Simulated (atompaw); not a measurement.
## Building the PAW (atompaw) potential for platinum (Pt) (PBE, non-relativistic).

atompaw 4.2.0.5 input, output lines left out:

```
Pt 78
GGA-PBE loggrid 2001 logderivrange -8 5 326
6 6 5 4 0 0
6 0 0.5
6 1 0
5 2 9
0 0 0
c
c
c
c
v
v
c
c
c
v
v
c
c
v
c
2
1.95 1.65 1.55 1.65
n
n
y
-0.2
n
custom polynom gramschmidtortho besselshape
3 0 ultrasoft
1.90
1.95
1.55
1.95
1.95
1.95
```

Does the generator finish with these settings?

No. atompaw 4.2.0.5 stopped with "atompaw: The overlap operator has at least one negative eigenvalue!": the overlap operator built from these waves and projectors is not positive definite.

The atompaw run behind this lasted 0.52 s of wall time on one thread (processor not recorded).
